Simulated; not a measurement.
Reaction (substitution at a C–Sn bond): `C=[CH][SnH2][CH3]` + `C[SiH2]O` → `C=CO[SiH2]C` + `[CH3][SnH3]`

Isolated molecules relaxed with PBE0-D4/def2-TZVP; ΔE leaves out vibrations. CCSD(T)/CBS is the MP2 limit (def2-TZVPP, def2-QZVPP) plus CCSD(T) − MP2 in def2-TZVPP, frozen cores. This one scheme is used for every species. Elements past krypton have def2 core potentials. For Sn outer-core shells are correlated without core-valence functions, which leaves a few kJ/mol of doubt a bond. One conformer a species, not always the lowest.

```json
{"species": "`C=[CH][SnH2][CH3]`", "CCSD(T)/CBS(def2) energy (Eh)": "-332.95755"}
{"species": "`C[SiH2]O`", "CCSD(T)/CBS(def2) energy (Eh)": "-405.96945"}
{"species": "`C=CO[SiH2]C`", "CCSD(T)/CBS(def2) energy (Eh)": "-483.24446"}
{"species": "`[CH3][SnH3]`", "CCSD(T)/CBS(def2) energy (Eh)": "-255.66383"}
```

(1) Work out ΔE.

Largest T1 diagnostic among the species: 0.012.

Results:

(1) ΔE = (-483.24446) + (-255.66383) − (-332.95755) − (-405.96945) = 0.01871 Eh = +11.7 kcal/mol.

In def2-TZVPP, CCSD(T) changes the Hartree–Fock value by +2.8 kcal/mol (the triples alone add +0.1 kcal/mol) and MP2 changes it by +4.5 kcal/mol.

Wall times of runs on species here: PBE0-D4/def2-TZVP vibrational analysis (3 runs), 30 s to 2.1 min each. They ran on 2 to 4 threads of Intel Xeon Platinum 8581C (where recorded). Some shared hosts; development build.
